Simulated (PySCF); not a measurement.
Molecule: SMILES N#[C][Ge]([C]#N)([C]#N)[C]#N, C$_{4}$GeN$_{4}$.

Bonds (- single, = double, # triple, : aromatic): N1#C2, C2-Ge3, Ge3-C4, C4#N5, Ge3-C6, C6#N7, Ge3-C8, C8#N9.

Frames of a GFN2-xTB Langevin trajectory at 400 K; GIAO PBE0/pcSseg-1 shieldings in PySCF, gas phase, non-relativistic; equivalent atoms averaged within each frame.

Referencing at the same level of theory: 15N (σ = 267.73 ppm) vs NH3; TMS for 13C (σ = 186.93 ppm); 73Ge (σ = 1330.96 ppm) vs GeMe4. The references are static minima.

Q: How do the shifts (ppm) fluctuate along the trajectory?

A: 
```
         time (fs)  N1/N5/N7/N9  C2/C4/C6/C8   Ge3
optimised geometry        375.3        111.0  -265
               250        390.2        115.5  -268
               425        380.4        113.2  -267
               625        376.8        111.6  -265
               800        384.7        113.7  -260
              1000        372.0        110.8  -264
    mean of frames        380.8        113.0  -265
standard deviation          7.0          1.8     3
```

5 frames give an uncertainty of the mean of about the standard deviation over 2.2 at best, since frames this close in time may not be independent; classical motion lacks zero-point vibration, and the reference would need the same averaging.

Timing: 6 timed runs behind this (PBE0/pcSseg-1 NMR shielding; inputs of 9 atoms) took 14 to 26 s of wall time each (median 15 s), on one thread of Intel Xeon 6975P-C (where recorded). Some hosts were shared with other jobs, which can slow a run.
